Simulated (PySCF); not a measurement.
# Lu(III) with different ligands

Computed with PySCF 2.14.0, PBE0, def2-SVP on the ligands, density fitting, scalar-relativistic core potentials, no spin-orbit coupling, vacuum. The metal has lcecp-1-SVP with ECP60. Each complex is relaxed within the symmetry of a template of the same shape. Distances are means of the shortest metal–ligand contacts, charges and spins Mulliken's; removal energies are rigid, with the ligand's formal charge and no counterpoise, so too large; for an anion taken off a cation in vacuum most of it is the attraction of opposite charges, and multiply charged cations can part far more cheaply with an electron moved from ligand to metal. lcecp potentials hold a fixed number of 4f electrons in the core, out of states, spins and gaps. Ligands: NCS thiocyanate bound by N.

| complex | point group | M–first ligand (Å) | charge on M (e) | removal of one first-named ligand (eV) | strongest infrared band, degenerate modes summed (cm⁻¹) | unstable modes (below −25 cm⁻¹) |
| --- | --- | --- | --- | --- | --- | --- |
| [Lu(OCH3)2]+ | C2 | 1.915 | 1.36 | 16.82 | – | 2 (soft) |
| [Lu(CH3)2]+ | C2 | 2.218 | 1.19 | 16.24 | 486 | 0 |
| [LuI2]+ | C2v | 2.681 | 1.06 | 13.06 | 226 | 0 |
| [Lu(BH4)2]+ | C2 | 2.102 | 0.97 | 14.30 | 2188 | 0 |
| [Lu(SH)2]+ | C2, nearly planar | 2.427 | 1.04 | 14.89 | 415 | 0 |
| [Lu(NCS)2]+ | C2v | 2.027 | 1.38 | 13.50 | 2011 | 0 |

Question: A further member has point group C2v, M–first ligand (Å) 1.892, charge on M (e) 1.62, removal of one first-named ligand (eV) 18.18, strongest infrared band, degenerate modes summed (cm⁻¹) 679, unstable modes (below −25 cm⁻¹) 0. Which complex is it?

Answer: [LuF2]+. The answer isn't unique; the calculation gave this one.

Members with unstable modes aren't minima as they stand: saddle points kept by symmetry or, where the modes are soft, flat surfaces and noise. Moved off a saddle point of the template and relaxed again: [Lu(OCH3)2]+, [Lu(CH3)2]+. One start shape was tried for each, so a minimum needn't be the lowest isomer.

Run times: 28 timed runs behind this (inputs of 3 to 11 atoms) took 0.5 s to 4 min of wall time each (median 16 s), on 2 threads of various Arm Neoverse and Intel Xeon processors. The hosts were shared with other jobs.
